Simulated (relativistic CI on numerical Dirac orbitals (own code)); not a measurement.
# Level scheme of Cm3+

Computed by Dirac-Coulomb-Breit CI, KLI orbitals optimised for each configuration, a model potential for QED, valence Slater integrals scaled by 0.85 (own radial code, finite nucleus).

CI space (outside the closed core [Rn]): 5f⁷.

The lowest level is 5f⁷ ⁸S°7/2, with 82 % of that term; Hund's rules for 5f⁷ give ⁸S° with J = 7/2, in agreement.

```csv
No.,Configuration,Term,J,E (cm⁻¹),%,Lifetime (s)
1,5f⁷,⁸S°,7/2,0.0,82,
2,5f⁷,⁴D°,7/2,19250.1,20,2.50e-02
3,5f⁷,⁶P°,5/2,22225.9,49,2.05e-02
4,5f⁷,⁶I°,7/2,23182.2,49,7.51e-02
5,5f⁷,⁶P°,3/2,24248.4,64,2.58e+00
6,5f⁷,⁶I°,9/2,24647.4,58,3.46e-01
7,5f⁷,⁶I°,17/2,25986.6,72,
8,5f⁷,⁶I°,11/2,26415.0,75,2.40e+00
9,5f⁷,⁶I°,13/2,27246.4,79,2.09e+01
10,5f⁷,⁶I°,15/2,27491.3,82,6.46e+00
11,5f⁷,⁶D°,9/2,28270.1,53,9.73e-02
12,5f⁷,⁶D°,7/2,30702.9,38,3.89e-02
13,5f⁷,⁶D°,1/2,32210.4,92,6.36e-02
14,5f⁷,⁶I°,7/2,32620.1,22,1.91e-02
15,5f⁷,⁶P°,5/2,32759.2,35,2.53e-02
16,5f⁷,⁶D°,3/2,32924.3,59,6.51e-02
17,5f⁷,⁴F°,5/2,33415.2,19,3.97e-02
18,5f⁷,⁶G°,11/2,35059.7,34,1.58e-01
19,5f⁷,⁶G°,9/2,35831.0,31,2.16e-01
20,5f⁷,⁴N°,17/2,36053.1,35,8.90e-02
21,5f⁷,⁶G°,3/2,36190.7,36,6.33e-02
22,5f⁷,⁶G°,13/2,38140.2,29,9.12e-02
23,5f⁷,⁴G°,9/2,38369.6,26,3.07e-02
24,5f⁷,⁴G°,11/2,38709.8,25,9.04e-02
25,5f⁷,⁶G°,7/2,38742.6,36,2.81e-02
26,5f⁷,⁶G°,13/2,39083.4,32,
27,5f⁷,⁶F°,1/2,39450.3,48,
28,5f⁷,⁴F°,7/2,40348.2,24,
29,5f⁷,⁴N°,19/2,40404.8,55,
30,5f⁷,⁴N°,23/2,41124.9,67,
31,5f⁷,⁴L°,13/2,41308.9,35,
32,5f⁷,⁶G°,5/2,41420.1,26,
33,5f⁷,⁴L°,15/2,41915.0,47,
34,5f⁷,⁴N°,21/2,42514.0,78,
35,5f⁷,⁴K°,11/2,42705.4,40,
36,5f⁷,⁴H°,7/2,42816.7,40,
37,5f⁷,⁶G°,3/2,42832.2,34,
38,5f⁷,⁶H°,15/2,42941.7,36,
39,5f⁷,⁶G°,5/2,43002.5,25,
40,5f⁷,⁶G°,9/2,43210.7,24,
41,5f⁷,⁴N°,17/2,43484.1,37,
42,5f⁷,⁴F°,5/2,43781.5,26,
43,5f⁷,⁴G°,11/2,43817.7,31,
44,5f⁷,⁶H°,9/2,43914.9,21,
45,5f⁷,⁴H°,9/2,44940.1,45,
```

Energies count from the lowest computed level; ° marks odd parity; lifetimes are radiative, by E1, M1, E2, M2 decay to levels of this space only; some are left blank where a channel outside the calculation adds to the decay or the decay crosses a small, uncertain gap.

The mean weight of the leading LS term, summed over parents, in these 45 levels is 44 %, and that of the leading jj configuration (from the same eigenvectors) 52 %.

One configuration and one scale for all Slater integrals: terms of lower spin can come out thousands of cm⁻¹ low, and their order can be wrong.

LS names give the leading component of a level, which can be under half, so a name can repeat, a term be missing and a line seem to break the LS rules.

The calculation behind this took 0.64 s (wall time) on one thread (processor not recorded).
